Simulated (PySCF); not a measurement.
C₄H₁₀FNSi₃.
Numbering: `[N:1]#[C:2][C@@H:3]1[CH2:4][SiH2:5][SiH2:6][C@@H:7]([F:8])[SiH2:9]1`

Structure used (GFN2-xTB), in Å, numbered top down from 1:
```
atom  x, y, z in Å
N1    -3.7637   -0.1447   -1.1637
C2    -2.7511   -0.0642   -0.6349
C3    -1.4618    0.0451   -0.0206
C4    -0.7945    1.3500   -0.4890
Si5    0.7848    1.8014    0.4979
Si6    2.2556    0.0257    0.2610
C7     1.1411   -1.5280    0.5263
F8     0.7973   -1.5514    1.8903
Si9   -0.5085   -1.5711   -0.4466
H10   -1.6202    0.0849    1.0635
H11   -1.5199    2.1642   -0.3989
H12   -0.5627    1.2703   -1.5539
H13    0.3587    2.0577    1.8823
H14    1.2714    3.0765   -0.0447
H15    3.3525   -0.0692    1.2295
H16    2.8329   -0.1598   -1.0786
H17    1.6963   -2.4550    0.3623
H18   -0.2069   -1.6095   -1.8798
H19   -1.3112   -2.7135   -0.0099
```

NICS = −σ at a ghost point: NICS(0) at the centroid of the ring atoms, NICS(1) 1 Å to either side along the normal of their mean plane, zz for the tensor component along that normal. Level: GIAO PBE0/pcSseg-1 (PySCF, non-relativistic, gas phase) on the GFN2-xTB geometry, one conformer.

Ring bond lengths (Å), with Mayer bond orders in brackets: C3–C4 1.539 (0.99), C4–Si5 1.916 (0.89), Si5–Si6 2.318 (0.91), Si6–C7 1.930 (0.85), C7–Si9 1.916 (0.86), Si9–C3 1.924 (0.80).

Question: What do the NICS probes read (ppm)?

Answer: 
```json
{"ring": "C3–C4–Si5–Si6–C7–Si9", "type": "6-membered ring with 3 Si; formal bonds all single", "NICS(0)": "-1.5", "NICS(1), two faces": "-1.6 / -1.3", "NICS(1)zz, two faces": "4.3 / 5.3", "rms pucker (Å)": "0.29", "centre to ring atoms, mean (Å)": "1.85"}
```

Question: What do they say, and how far can they be read as aromaticity?

Answer: 
- C3–C4–Si5–Si6–C7–Si9: mean NICS(1)zz 4.8 ppm, deshielded. C3, C4, Si5, Si6, C7, Si9 have four or more neighbours, so the value isn't read as a sign of a π ring current.

Question: How shielded are the nuclei of the rings and their hydrogens (means over atoms taken as equivalent)?

Answer: 
```
atoms                  environment  σ isotropic (ppm)
   C3  sp3 carbon bound to silicon              180.0
   C4  sp3 carbon bound to silicon              173.0
  Si5                 SiH2 silicon              426.4
  Si6                 SiH2 silicon              428.9
   C7               sp3 C–F carbon              104.9
  Si9                 SiH2 silicon              384.3
  H10             methine hydrogen              29.61
  H11           methylene hydrogen              29.77
  H12           methylene hydrogen              30.46
  H13                Si–H hydrogen              27.49
  H14                Si–H hydrogen              27.69
  H15                Si–H hydrogen              27.45
  H16                Si–H hydrogen              27.61
  H17             methine hydrogen              26.05
```

The list is cut; further classes of hydrogen are left out.

The PBE0/pcSseg-1 NMR shielding run behind this (19 atoms in its input) took 61 s on one thread of Arm Neoverse V1, with a peak memory of 0.99 GiB. The machine was shared, so the time is rough.
